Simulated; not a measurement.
Gd3+, configuration [Xe] 4f7 (the NIST ground configuration).

All-electron calculation, scalar-relativistic Kohn-Sham, MS2 meta-GGA, spin-polarised, spherical densities, finite nucleus; open shells are filled with parallel spins first (spin-orbit coupling, left out, can overturn this in heavy ions); meta-GGA in the generalised Kohn-Sham scheme; Fermi nuclear charge, rms radius 5.1569 fm. Program: a radial shooting solver on a logarithmic mesh with Libxc functionals.

Energy parts (eV):
part                      energy
total                 -306642.11
kinetic                329246.98
electron-nucleus      -746492.37
Hartree                117342.23
exchange-correlation    -6738.95

Orbitals (lengths in bohr, moments of r in powers of bohr; <r^-3> diverges for s and p1/2; r(max) is where P^2 peaks):
orbital  occ.  eigenvalue (eV)   r(max)   <1/r>  <r^-3>      <r^4>
1s up       1        -50162.32  0.01391   71.67       -  1.140e-06
1s down     1        -50162.32  0.01391   71.67       -  1.140e-06
2s up       1        -8310.665  0.07892   16.63       -  0.0001812
2s down     1        -8310.580  0.07892   16.63       -  0.0001812
2p up       3        -7392.633  0.06397   15.52   11420  0.0001357
2p down     3        -7392.562  0.06397   15.52   11420  0.0001357
3s up       1        -1867.334   0.2239   6.106       -   0.006997
3s down     1        -1865.514   0.2238   6.115       -   0.006964
3p up       3        -1581.718   0.2199   5.733    2393   0.007365
3p down     3        -1579.582   0.2198   5.741    2400   0.007326
3d up       5        -1206.042   0.1803   5.435   322.3   0.005910
3d down     5        -1204.002   0.1802   5.442   323.3   0.005868
4s up       1        -400.2184   0.5158   2.566       -     0.1718
4s down     1        -394.6993   0.5157   2.563       -     0.1719
4p up       3        -305.9613   0.5384   2.360   530.8     0.2253
4p down     3        -300.1251   0.5380   2.359   529.2     0.2257
4d up       5        -175.8059   0.5593   2.081   60.15     0.3558
4d down     5        -169.3205   0.5587   2.078   59.91     0.3625
4f up       7         -35.6030   0.5665   1.542   8.239      2.053
4f down     0         -29.0460   0.5687   1.499   7.857      2.924
5s up       1         -75.9709    1.189   1.003       -      5.523
5s down     1         -73.4156    1.212  0.9705       -      6.092
5p up       3         -52.8144    1.341  0.8583   75.84      10.11
5p down     3         -50.9471    1.364  0.8343   69.65      10.96

The highest occupied level is 4f up at -35.603 eV. Spin moment in Bohr magnetons: 7. The density falls to 0.001 e/bohr^3 at r = 3.24 bohr. For comparison, the ionisation energy in NIST's Atomic Spectra Database is 44.4 eV (semi-empirical). In exact Kohn-Sham theory the highest level is minus the ionisation energy, but local and semilocal functionals leave it too shallow, through self-interaction and a potential that decays too fast; potentials with the right tail come closer. Summed over all electrons, <r^2> = 35.11 bohr^2, which gives a Langevin (diamagnetic) susceptibility term of -27.8 x 10^-6 cm^3/mol.

The calculation behind this needed 0.31 s (wall time) on one thread (processor not recorded).
